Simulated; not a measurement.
Consider the ligand exchange at a B–N bond: `BN([SiH3])CC=C` + `C[Si](O)(O)O` → `BO[Si](C)(O)O` + `C=CCN[SiH3]`.

Isolated molecules relaxed with PBE0-D4/def2-TZVP; ΔE leaves out vibrations. CBS: MP2 limit from def2 TZ/QZ plus the TZ coupled-cluster correction, frozen cores. DFT in def2-TZVPP. One conformer a species, not always the lowest.

```
             level  ΔE (kJ/mol)  difference from CCSD(T)/CBS
            PBE-D4         13.7                          1.6
           PBE0-D4         11.4                         -0.7
           ωB97M-V          9.7                         -2.4
               PBE         10.3                         -1.8
            r2SCAN          8.5                         -3.6
              PBE0          8.5                         -3.6
     HF/def2-TZVPP        -12.3                        -24.4
   CCSD/def2-TZVPP          8.7                         -3.4
CCSD(T)/def2-TZVPP         12.3                          0.2
    CCSD/CBS(def2)          8.5                         -3.6
       CCSD(T)/CBS         12.1                            0
```

Largest T1 diagnostic among the species: 0.012.

In def2-TZVPP, CCSD(T) changes the Hartree–Fock value by +24.6 kJ/mol (the triples alone add +3.6 kJ/mol) and MP2 changes it by +27.7 kJ/mol. The D4 term adds +5.4 kJ/mol with B3LYP and +2.9 kJ/mol with PBE0; it sums over pairs of atoms, weighted by their polarisabilities, and B3LYP, whose exchange is more repulsive, gets the larger term.

B3LYP here is the variant with VWN-RPA as its local correlation; programs differ in this.

CCSD(T)/CBS has its own doubt, a few kJ/mol and more with outer-core shells, so smaller differences from it don't rank the levels.

Wall-clock times of runs on species here (11 to 16 atoms): PBE0-D4/def2-TZVPP single point (4 runs), 1.5 to 4.2 s each on 2 to 4 threads, plus one NVIDIA H100 GPU for one of the runs; CCSD(T)/def2-TZVPP single point (4 runs), 7 s to 6.2 min each on 2 to 4 threads, plus one NVIDIA H100 GPU for one of the runs. They ran on AMD EPYC 7R13 or AMD EPYC 9R45 (where recorded). Some hosts and some GPUs were shared, and the program was a development build.
